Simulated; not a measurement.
Question: Charge is removed step by step from the 5s1/2 level of neutral erbium, starting from [Xe] 4f12 6s2. Calculated with a radial shooting solver on a logarithmic mesh with Libxc functionals: Dirac Kohn-Sham, PBE, spin-unpolarised, spherical densities, finite nucleus; open shells fill j = l - 1/2 first; Fermi nuclear charge, rms radius 5.2516 fm. At the starting occupation the eigenvalue is -51.733 eV. Estimate the energy to remove one whole electron from this level, the eigenvalue at the end, and how far E(n) bends from a straight line.

Answer: Delta-SCF 57.776 eV; final eigenvalue -64.167 eV; the deviation from the straight line is -1.559 eV at 0.5 electron removed, the largest on the grid computed. Slater's transition state (half an electron removed) gives 57.691 eV. Integrating minus the eigenvalue over the occupation (Janak's theorem) gives 57.776 eV. The mean slope of the eigenvalue, de/dn, is 12.4 eV per electron.

Cost: 5 timed runs behind this took 0.24 to 0.3 s of wall time each (median 0.27 s), on one thread (processor not recorded).
